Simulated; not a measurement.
Species: C2Si, net charge 0, singlet state. 
Structure (B3LYP-D3(BJ)/def2-TZVP minimum search):
```
C
C 1 1.2604
Si 1 1.8443 2 70.02
```
Charge 0, spin multiplicity 1.

Quantity: vertical ionisation energy (to the doublet state of charge +1; each state is the SCF solution reached for its spin; the UHF <S^2> is 0.93 for the doublet (pure: 0.75); for the doublet T1 is 0.076; for the singlet the Hartree-Fock reference is unstable and T1 is 0.021), in eV. Cores are frozen in MP2, double hybrids, RPA and coupled cluster. Open shells: UHF or UKS. Spin-orbit coupling is left out. No relativistic terms. CBS marks a two-point X^-3 extrapolation of the correlation energy; Hartree-Fock from the larger set. The bracket is a focal-point correction in the basis named.

| level | program | vertical ionisation energy (eV) |
|---|---|---|
| PBE/def2-TZVPD | unnamed code | 9.68 |
| r2SCAN/def2-TZVPD | unnamed code | 9.70 |

**Question.** What does RI-MP2/CBS(aug-cc-pV(T+d)Z,aug-cc-pV(Q+d)Z)+[CCSD(T)-MP2]/aug-cc-pV(T+d)Z give?

**Answer.** 9.90 eV
